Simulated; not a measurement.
Task: These are the eigenvalues of the occupied orbitals of an atom or ion with whole-number occupations (hartree). Method: scalar-relativistic Kohn-Sham, PBE, spin-unpolarised, spherical densities, point nucleus; computed with a radial shooting solver on a logarithmic mesh with Libxc functionals.

| orbital | eigenvalue |
|---|---|
| 1s | -5805.806 |
| 2s | -1243.013 |
| 2p | -1008.805 |
| 3s | -419.2538 |
| 3p | -355.3162 |
| 3d | -311.4130 |
| 4s | -194.0651 |
| 4p | -170.9749 |
| 4d | -153.5499 |

Which element is it, and in what charge state? The configuration may be excited.

Result: Z = 103, lawrencium, charge +62: Lr62+ in [Kr] 4d5. The list shows which subshells hold electrons but not how many an open one holds; the 1s level, -5805.8 hartree, gives Z - s = 107.8 by -(Z - s)^2/2, which with screening and relativity narrows Z to a few neighbours, and the depths of the outer levels then fix element, charge and occupations together.

Cost: the calculation behind this took 0.11 s (wall time) on one thread (processor not recorded).
